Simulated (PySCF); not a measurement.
Series: icosahedral heteroboranes. Isolated molecules, 0 K electronic values unless said otherwise. Each species was relaxed from one start; no search for lower structures was made at this level. In the def2 sets, heavy atoms carry core potentials. All members: neutral, multiplicity 1. Level: B3LYP-D3(BJ)/def2-SVPD // PBE0-D3(BJ)/def2-SVP (PySCF), beside PBE-D3(BJ)/def2-SVPD // PBE0-D3(BJ)/def2-SVP (PySCF) at the same geometries. B3LYP has the VWN-RPA correlation part, as in Gaussian.  Orbital energies are measured against the vacuum level.

```csv
species,"HOMO, PBE (eV)","HOMO, B3LYP-D3(BJ) (eV)"
SB11H11,-7.91,-9.00
NB11H12,-7.87,-8.87
SeB11H11,-7.84,-8.88
TeB11H11,-7.62,withheld
ortho-P2B10H10,-7.48,-8.43
para-Si2B10H12,-7.43,-8.47
ortho-As2B10H10,-7.42,-8.36
```

**Question.** Fit y = a + b·x, y being the HOMO at the first level, to the 6 complete rows by least squares, with x = the PBE value in eV. Give a, b and the rms residual, and predict the withheld value.

**Answer.** Means of the 6 rows: x̄ = -7.6583, ȳ = -8.6683 eV. Σ(x − x̄)² = 0.28188 and Σ(x − x̄)(y − ȳ) = 0.32588, so b = 1.156 and a = ȳ − b·x̄ = 0.185 eV. The rms residual is 0.041 eV. At x = -7.62 the line gives -8.62 eV. The run for TeB11H11 gave -8.67 eV, so the line is off by 0.05 eV, within twice the rms residual.

Codes: PySCF.
